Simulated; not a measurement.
Results of a calculation; reference values are marked as such.
Species: U. Configuration: [Rn] 5f3.5 7s1.5 7p1 (fractional occupations, a model configuration). Code: a radial shooting solver on a logarithmic mesh with Libxc functionals. Model: scalar-relativistic Kohn-Sham, BLYP, spin-polarised, spherical densities, point nucleus; open shells are filled with parallel spins first (spin-orbit coupling, left out, can overturn this in heavy ions).

Normalised radial functions P(r) = r R(r), r in bohr:

r	6s down	6p down	7p down
0.0005464	0.0445	0.0008	0.0002
0.0006463	0.0498	0.0010	0.0003
0.0007646	0.0557	0.0014	0.0004
0.0009044	0.0620	0.0018	0.0005
0.00107	0.0689	0.0023	0.0006
0.001266	0.0762	0.0030	0.0008
0.001485	0.0836	0.0039	0.0010
0.001757	0.0916	0.0051	0.0013
0.002078	0.0997	0.0067	0.0017
0.002458	0.1077	0.0087	0.0023
0.002908	0.1151	0.0113	0.0029
0.00344	0.1216	0.0147	0.0038
0.00407	0.1265	0.0190	0.0049
0.004814	0.1290	0.0245	0.0063
0.005695	0.1282	0.0314	0.0081
0.006736	0.1230	0.0399	0.0103
0.007905	0.1129	0.0499	0.0129
0.009352	0.0958	0.0624	0.0161
0.01106	0.0712	0.0770	0.0199
0.01309	0.0384	0.0935	0.0242
0.01548	-0.0020	0.1114	0.0288
0.01831	-0.0485	0.1292	0.0335
0.02166	-0.0976	0.1451	0.0376
0.02562	-0.1437	0.1561	0.0404
0.03031	-0.1788	0.1582	0.0409
0.03586	-0.1936	0.1469	0.0380
0.04242	-0.1785	0.1180	0.0305
0.04978	-0.1305	0.0718	0.0186
0.05888	-0.0448	0.0046	0.0012
0.06965	0.0662	-0.0749	-0.0194
0.0824	0.1785	-0.1524	-0.0395
0.09747	0.2572	-0.2068	-0.0536
0.1153	0.2651	-0.2149	-0.0556
0.1364	0.1793	-0.1596	-0.0412
0.1613	0.0087	-0.0415	-0.0105
0.1909	-0.1955	0.1124	0.0294
0.2258	-0.3487	0.2495	0.0647
0.2649	-0.3690	0.3077	0.0795
0.3134	-0.2198	0.2496	0.0638
0.3708	0.0656	0.0702	0.0168
0.4386	0.3699	-0.1735	-0.0465
0.5188	0.5444	-0.3829	-0.0998
0.6137	0.4821	-0.4582	-0.1166
0.726	0.1771	-0.3454	-0.0832
0.8588	-0.2658	-0.0657	-0.0064
1.016	-0.6849	0.2929	0.0875
1.202	-0.9435	0.6181	0.1645
1.422	-0.9875	0.8221	0.1960
1.668	-0.8601	0.8702	0.1709
1.973	-0.6306	0.7841	0.0892
2.334	-0.3932	0.6118	-0.0322
2.762	-0.2079	0.4171	-0.1688
3.267	-0.0922	0.2479	-0.2950
3.864	-0.0336	0.1272	-0.3897
4.571	-0.0098	0.0555	-0.4400
5.407	-0.0022	0.0201	-0.4425
6.397	-0.0004	0.0059	-0.4024
7.567	0.0000	0.0014	-0.3319
8.88	0.0000	0.0003	-0.2514
10.5	0.0000	0.0000	-0.1688
12.43	0.0000	0.0000	-0.1006
14.7	0.0000	0.0000	-0.0526
17.39	0.0000	0.0000	-0.0238
20.57	0.0000	0.0000	-0.0091

6s down: eigenvalue -46.980 eV, 5 radial nodes at r = 0.0154, 0.0632, 0.163, 0.358, 0.779 bohr, <r> = 1.48 bohr, 90 % of the charge inside 2.11 bohr. 6p down: eigenvalue -22.833 eV, 4 radial nodes at r = 0.0595, 0.169, 0.390, 0.887 bohr, <r> = 1.84 bohr, 90 % of the charge inside 2.67 bohr. 7p down (empty): eigenvalue -1.301 eV, 5 radial nodes at r = 0.0595, 0.169, 0.388, 0.869, 2.24 bohr, <r> = 6.15 bohr, 90 % of the charge inside 9.28 bohr.

Timing: the calculation behind this took 0.39 s of wall time on one thread (processor not recorded).
